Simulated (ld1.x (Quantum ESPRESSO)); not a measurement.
## Scattering properties, TM potential for astatine

* Element: At (Z = 85)
* Generator: ld1.x (Quantum ESPRESSO) 7.5
* Type: norm-conserving Troullier–Martins (Kleinman–Bylander form)
* Functional: LDA (PZ)
* Relativity: scalar-relativistic
* Frozen core: [Kr] 4d10 4f14 5s2
* Valence charge: 23
* Reference configuration: 5p6 5d10 6s1.75 6p5.25
* Partial waves: 6s (bound): rc 1.50 bohr; 5p (bound): rc 1.40 bohr; 5d (bound): rc 1.50 bohr
* Local potential: the d channel
* Core correction: none

Occupied shells without a wave of their own: 6p. They enter only through the test configuration that unscreens the potential.

The phase is arctan(r·u′/u) with u = r·R(r), unwrapped; energies in Ry, scanned from -11 to 5 Ry. A pole is an energy at which the radial function vanishes at the test radius. The pseudo phase is shifted by a multiple of π to meet the all-electron one at the reference energy, and phase errors are pseudo minus all-electron; the curves can meet again beyond the range given. Levels narrower than the energy grid can be missing from the lists of poles.

```tsv
channel	radius (bohr)	reference energy (Ry)	poles, all-electron	poles, pseudo	unbroken range about the reference energy with phases within 0.05 rad	phase error 1 Ry above the reference energy (rad)
s	1.65	-1.46	none	-8.21	above -7.6	-0.005
p	1.65	-8.62	-8.16	-8.16	the whole range	+0.000
d	1.65	-2.95	-1.54	-1.55	below 4.6	-0.001
```

Note: ghost state, extra bound levels that the all-electron valence spectrum of the same l lacks: s at -113.0 eV. A true bound ghost makes a file unfit for plane-wave use.

Phases in the d channel:

```json
{"E (Ry)": "-11.00", "all-electron": "1.363", "pseudo": "1.363"}
{"E (Ry)": "-10.76", "all-electron": "1.360", "pseudo": "1.360"}
{"E (Ry)": "-10.52", "all-electron": "1.356", "pseudo": "1.356"}
{"E (Ry)": "-10.28", "all-electron": "1.353", "pseudo": "1.352"}
{"E (Ry)": "-10.04", "all-electron": "1.349", "pseudo": "1.349"}
{"E (Ry)": "-9.80", "all-electron": "1.345", "pseudo": "1.344"}
{"E (Ry)": "-9.56", "all-electron": "1.340", "pseudo": "1.340"}
{"E (Ry)": "-9.32", "all-electron": "1.336", "pseudo": "1.335"}
{"E (Ry)": "-9.08", "all-electron": "1.331", "pseudo": "1.330"}
{"E (Ry)": "-8.84", "all-electron": "1.325", "pseudo": "1.325"}
{"E (Ry)": "-8.60", "all-electron": "1.319", "pseudo": "1.319"}
{"E (Ry)": "-8.36", "all-electron": "1.313", "pseudo": "1.313"}
{"E (Ry)": "-8.12", "all-electron": "1.306", "pseudo": "1.306"}
{"E (Ry)": "-7.88", "all-electron": "1.299", "pseudo": "1.298"}
{"E (Ry)": "-7.64", "all-electron": "1.290", "pseudo": "1.290"}
{"E (Ry)": "-7.40", "all-electron": "1.281", "pseudo": "1.281"}
{"E (Ry)": "-7.16", "all-electron": "1.271", "pseudo": "1.270"}
{"E (Ry)": "-6.92", "all-electron": "1.260", "pseudo": "1.259"}
{"E (Ry)": "-6.68", "all-electron": "1.247", "pseudo": "1.246"}
{"E (Ry)": "-6.44", "all-electron": "1.232", "pseudo": "1.231"}
{"E (Ry)": "-6.20", "all-electron": "1.214", "pseudo": "1.214"}
{"E (Ry)": "-5.96", "all-electron": "1.194", "pseudo": "1.193"}
{"E (Ry)": "-5.72", "all-electron": "1.169", "pseudo": "1.168"}
{"E (Ry)": "-5.48", "all-electron": "1.139", "pseudo": "1.138"}
{"E (Ry)": "-5.24", "all-electron": "1.101", "pseudo": "1.099"}
{"E (Ry)": "-5.00", "all-electron": "1.052", "pseudo": "1.050"}
{"E (Ry)": "-4.76", "all-electron": "0.985", "pseudo": "0.982"}
{"E (Ry)": "-4.52", "all-electron": "0.889", "pseudo": "0.887"}
{"E (Ry)": "-4.28", "all-electron": "0.745", "pseudo": "0.742"}
{"E (Ry)": "-4.04", "all-electron": "0.515", "pseudo": "0.511"}
{"E (Ry)": "-3.80", "all-electron": "0.146", "pseudo": "0.142"}
{"E (Ry)": "-3.56", "all-electron": "-0.341", "pseudo": "-0.344"}
{"E (Ry)": "-3.32", "all-electron": "-0.773", "pseudo": "-0.773"}
{"E (Ry)": "-3.08", "all-electron": "-1.056", "pseudo": "-1.056"}
{"E (Ry)": "-2.84", "all-electron": "-1.230", "pseudo": "-1.230"}
{"E (Ry)": "-2.60", "all-electron": "-1.344", "pseudo": "-1.344"}
{"E (Ry)": "-2.36", "all-electron": "-1.422", "pseudo": "-1.423"}
{"E (Ry)": "-2.12", "all-electron": "-1.480", "pseudo": "-1.480"}
{"E (Ry)": "-1.88", "all-electron": "-1.524", "pseudo": "-1.524"}
{"E (Ry)": "-1.64", "all-electron": "-1.559", "pseudo": "-1.560"}
{"E (Ry)": "-1.40", "all-electron": "-1.588", "pseudo": "-1.589"}
{"E (Ry)": "-1.16", "all-electron": "-1.612", "pseudo": "-1.613"}
{"E (Ry)": "-0.92", "all-electron": "-1.634", "pseudo": "-1.635"}
{"E (Ry)": "-0.68", "all-electron": "-1.653", "pseudo": "-1.655"}
{"E (Ry)": "-0.44", "all-electron": "-1.670", "pseudo": "-1.672"}
{"E (Ry)": "-0.20", "all-electron": "-1.686", "pseudo": "-1.688"}
{"E (Ry)": "0.04", "all-electron": "-1.701", "pseudo": "-1.704"}
{"E (Ry)": "0.28", "all-electron": "-1.716", "pseudo": "-1.719"}
{"E (Ry)": "0.52", "all-electron": "-1.730", "pseudo": "-1.733"}
{"E (Ry)": "0.76", "all-electron": "-1.743", "pseudo": "-1.747"}
{"E (Ry)": "1.00", "all-electron": "-1.757", "pseudo": "-1.761"}
{"E (Ry)": "1.24", "all-electron": "-1.770", "pseudo": "-1.776"}
{"E (Ry)": "1.48", "all-electron": "-1.784", "pseudo": "-1.790"}
{"E (Ry)": "1.72", "all-electron": "-1.799", "pseudo": "-1.806"}
{"E (Ry)": "1.96", "all-electron": "-1.813", "pseudo": "-1.821"}
{"E (Ry)": "2.20", "all-electron": "-1.829", "pseudo": "-1.838"}
{"E (Ry)": "2.44", "all-electron": "-1.845", "pseudo": "-1.856"}
{"E (Ry)": "2.68", "all-electron": "-1.863", "pseudo": "-1.875"}
{"E (Ry)": "2.92", "all-electron": "-1.882", "pseudo": "-1.896"}
{"E (Ry)": "3.16", "all-electron": "-1.903", "pseudo": "-1.919"}
{"E (Ry)": "3.40", "all-electron": "-1.925", "pseudo": "-1.945"}
{"E (Ry)": "3.64", "all-electron": "-1.950", "pseudo": "-1.974"}
{"E (Ry)": "3.88", "all-electron": "-1.978", "pseudo": "-2.006"}
{"E (Ry)": "4.12", "all-electron": "-2.010", "pseudo": "-2.044"}
{"E (Ry)": "4.36", "all-electron": "-2.046", "pseudo": "-2.087"}
{"E (Ry)": "4.60", "all-electron": "-2.088", "pseudo": "-2.139"}
{"E (Ry)": "4.84", "all-electron": "-2.137", "pseudo": "-2.200"}
```

Cost: the calculation behind this took 4.6 s of wall time on one thread (processor not recorded).
